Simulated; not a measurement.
Results of a calculation; reference values are marked as such.
Fractional charge and spin in the 6p shell of fermium: the spin-up occupation runs from 2 to 3 and the spin-down occupation from 2 to 3; the fullest corner is Fm, [Hg] 5f(up 6, down 6) 7s2 6p(up 3, down 3). Level of theory: scalar-relativistic Kohn-Sham, BLYP, spin-polarised, spherical densities, point nucleus (a radial shooting solver on a logarithmic mesh with Libxc functionals). Energy (eV) minus the two flat planes that join the four corners (they meet along the diagonal where the two added fractions sum to one electron); zero is where a piecewise linear energy would lie.

| down \ up | 2 | 2.25 | 2.5 | 2.75 | 3 |
|---|---|---|---|---|---|
| 2 | 0.000 | -1.081 | -1.433 | -1.067 | 0.000 |
| 2.25 | -1.081 | -1.389 | -0.983 | 0.125 | -0.974 |
| 2.5 | -1.433 | -0.983 | 0.167 | -0.891 | -1.284 |
| 2.75 | -1.067 | 0.125 | -0.891 | -1.243 | -0.951 |
| 3 | 0.000 | -0.974 | -1.284 | -0.951 | 0.000 |

Corners above the fullest one (they belong to Fm+ and the next ion): (up 3, down 2) 29.641 eV, (up 2, down 3) 29.641 eV, (up 2, down 2) 70.848 eV. With half an added electron in each spin the energy lies 0.167 eV from the planes, and with half an added electron in spin up alone -1.433 eV. The planes are only a guide here: the flat-plane condition holds for ground states with one frontier orbital, while this shell lies below other occupied shells, so the corners above the fullest one are inner-hole states and not the ground states of those ions.

Cost: 15 timed runs behind this needed 0.42 to 0.45 s of wall time each (median 0.42 s), on one thread (processor not recorded).
